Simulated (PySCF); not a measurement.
Compounds:

A. SMILES COC(=O)C1=CC(F)(F)O1
B. SMILES Cc1cpc([SiH3])c(F)n1
C. SMILES O(/C=C\OC=O)C=O
D. SMILES CC1=C(Cl)C=C[Si@H]1C1CC1

Spectrum 1. ¹³C{¹H} NMR (computed): δ 161.3 (CH), 149.0 (C), 144.2 (C), 128.6 (CH), 18.0 (CH3), 4.5 (CH2), 1.9 (CH2), -4.7 (CH).

Spectrum 2. ¹³C{¹H} NMR (computed): δ 160.9 (CH), 126.6 (CH).

Spectrum 3. ¹³C{¹H} NMR (computed): δ 168.9 (C, t, J = 9.8 Hz), 163.8 (C), 127.7 (CH, t, J = 27.1 Hz), 127.4 (C, t, J = 366.3 Hz), 54.6 (CH3).

Spectrum 4. ¹³C{¹H} NMR (computed): δ 175.5 (C), 171.2 (C), 153.7 (CH), 140.1 (C), 29.4 (CH3).

Method: structure optimised with GFN2-xTB, GIAO PBE0/pcSseg-1 shieldings, J: B3LYP/pcJ-1 (spin–dipole term left out of most H,H and C,H couplings), in PySCF (non-relativistic Hamiltonian, averaged over atoms made equivalent by symmetry, fast rotation or ring inversion, no solvent model, a single conformation).

Shifts are taken against calculated references (same method and geometry level): TMS for ¹³C. Splittings of carbon signals by F and P are missing where no couplings were computed. One-bond C–F couplings are unscaled and too large by tens of Hz. Shifts are as computed. Against solution values, carbons near 30 ppm lie about +3 ppm off and those near 130 ppm about +5 ppm; carbons on Cl a further +6 ppm. Of 1211 compounds with measured shifts, 218 miss one by over three times the rms of a fit or turn the order of signals round; such compounds aren't used in these exercises. Carbons bonded to Cl come out too deshielded.

Question: Match each spectrum to its structure.

Answer: 1–D, 2–C, 3–A, 4–B.

- Spectrum 1 (D): 8 ¹³C signals; δC 161.3 is an alkene CH; δC 149.0 is a fully substituted alkene carbon.
- Spectrum 2 (C): 2 ¹³C signals; δC 160.9 is an ester carbonyl carbon; δC 126.6 is an alkene carbon bearing oxygen.
- Spectrum 3 (A): 5 ¹³C signals; δC 168.9 is an alkene carbon bearing oxygen; δC 163.8 is an ester carbonyl carbon.
- Spectrum 4 (B): 5 ¹³C signals; δC 175.5 is an aromatic carbon bearing fluorine; δC 29.4 is a methyl carbon on an aromatic ring.

Wall times: PBE0/pcSseg-1 NMR shielding (4 runs, 12 to 21 atoms), 15 s to 3.8 min each; B3LYP/pcJ-1 indirect spin-spin coupling (14 atoms), 2.3 min. They ran on one thread of various Arm Neoverse and Intel Xeon processors (where recorded). Each time covers all that its run computed. Some hosts were shared with other jobs.
